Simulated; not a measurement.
`C1[SiH2]C[AsH]1`. The species carries charge 0 and has multiplicity 1. The geometry is a stationary point of PBE0-D4/def2-TZVP.

```xyz
11

C    -0.387    0.806    1.059
Si   -0.399   -0.911    0.305
C     0.977   -0.440   -0.879
As    0.509    1.496   -0.604
H    -1.327    1.294    1.310
H     0.313    0.929    1.887
H    -1.665   -1.129   -0.446
H    -0.180   -2.079    1.210
H     0.942   -0.778   -1.913
H     1.983   -0.596   -0.484
H    -0.765    1.408   -1.444
```

(1) What is the dipole moment at ωB97M-V/def2-TZVPP? (An estimate is asked.)

(2) And with PBE, r2SCAN, B3LYP? (Estimate.)

(3) Give the Mulliken charges with ωB97M-V, r2SCAN, B3LYP in def2-TZVPP. (An estimate is asked.)

## Answers

(1) The calculation gave: 0.29 D, with components (0.17, -0.12, 0.20) D in this frame, pointing from negative to positive charge.

(2) The calculation gave: PBE 0.28 D, r2SCAN 0.32 D, B3LYP 0.31 D.

(3) Computed: 
```tsv
atom	ωB97M-V	r2SCAN	B3LYP
C1	-0.45	-0.35	-0.39
Si2	0.26	0.34	0.34
C3	-0.45	-0.35	-0.39
As4	0.14	0.17	0.18
H5	0.14	0.10	0.12
H6	0.15	0.10	0.12
H7	-0.03	-0.08	-0.08
H8	-0.05	-0.11	-0.10
H9	0.14	0.10	0.12
H10	0.15	0.10	0.12
H11	0.01	-0.04	-0.04
```

B3LYP here is the variant with VWN-RPA as its local correlation; programs differ in this.

Wall times of runs on this molecule (11 atoms): PBE0-D4/def2-TZVPP single point, 3.8 s; wB97M-V/def2-TZVPP single point, 15 s; PBE0-D4/def2-TZVP relaxation, 27 s. They ran on 4 threads of Arm Neoverse V1. The hosts were shared, and the program was a development build.
